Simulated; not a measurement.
The gradient vanishes at this geometry of C3H9O2Si.

```xyz
15

C     -1.8860    -1.9450    -0.4432
O     -0.6671    -1.2993    -0.7919
Si     0.2077    -0.3467     0.2538
C     -0.7858     1.1835     0.7689
O      1.5096     0.0789    -0.6895
C      2.5842     0.8932    -0.2349
H     -2.6853    -1.2174    -0.2182
H     -2.2023    -2.5513    -1.3034
H     -1.7618    -2.6115     0.4273
H     -1.0953     1.7411    -0.1299
H     -1.6826     0.8950     1.3353
H     -0.1831     1.8444     1.4080
H      3.3281     0.9482    -1.0419
H      3.0702     0.4683     0.6599
H      2.2496     1.9187    -0.0002
```
Charge 0, spin multiplicity 2.

Question: Minimum or saddle, according to PBE/def2-TZVP, unrestricted?

Answer: Minimum. Vibrational wavenumbers (cm⁻¹): 43, 56, 64, 71, 124, 135, 175, 262, 272, 311, 600, 707, 728, 762, 800, 1078, 1099, 1134, 1137, 1162, 1166, 1202, 1392, 1402, 1428, 1430, 1446, 1447, 1449, 1450, 2927, 2928, 2960, 2983, 2983, 3031, 3031, 3047, 3060. Another start of this set ends 8.93 kJ/mol lower at this level (same bonds; that end against this one: another conformation, C–O–Si–O torsions 51/172° against 179°; C1). At this point <S²> = 0.75.
